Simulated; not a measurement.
Reaction (hydrogenolysis of a C–N bond): `NC1O[SiH2]O1` + H₂ → `C1O[SiH2]O1` + NH₃

Program: an electronic-structure code. Geometries: PBE0-D4/def2-TZVP. ΔE: electronic, gas phase. CBS: MP2 limit from def2 TZ/QZ plus the TZ coupled-cluster correction, frozen cores. This one scheme is used for every species. Functionals use def2-TZVPP. One conformer a species, not always the lowest.

```
             level  ΔE (kJ/mol)  difference from CCSD(T)/CBS
            PBE-D4        -27.2                         10.5
           PBE0-D4        -33.1                          4.6
           ωB97M-V        -33.8                          3.9
            B2PLYP        -39.0                         -1.3
            r2SCAN        -29.3                          8.4
              PBE0        -37.4                          0.3
     HF/def2-TZVPP        -54.0                        -16.3
     HF/def2-QZVPP        -54.6                        -16.9
    MP2/def2-QZVPP        -34.8                          2.9
SCS-MP2/def2-QZVPP        -39.7                         -2.0
       CCSD(T)/CBS        -37.7                            0
```

Largest T1 diagnostic among the species: 0.012.

In def2-TZVPP, CCSD(T) changes the Hartree–Fock value by +17.1 kJ/mol (the triples alone add +5.2 kJ/mol) and MP2 changes it by +19.8 kJ/mol. The D4 term adds +8.1 kJ/mol with B3LYP and +4.3 kJ/mol with PBE0; it sums over pairs of atoms, weighted by their polarisabilities, and B3LYP, whose exchange is more repulsive, gets the larger term.

B3LYP here is the variant with VWN-RPA as its local correlation; programs differ in this.

CCSD(T)/CBS has its own doubt, a few kJ/mol and more with outer-core shells, so smaller differences from it don't rank the levels.

Wall-clock times of runs on species here (2 to 10 atoms): B97M-V/def2-TZVPP single point (3 runs), 0.15 to 8.5 s each on 2 threads; CCSD(T)/def2-QZVPP single point (2 runs), 0.15 to 10 s each on 2 threads; PBE0-D4/def2-TZVP vibrational analysis (3 runs), 0.15 to 49 s each on 2 threads; MP2/def2-QZVPP single point (2 runs), 13 to 18 s each on 2 to 4 threads. They ran on various AMD EPYC and Arm Neoverse processors (where recorded). Some hosts were shared, so the times are rough. The program was a development build.
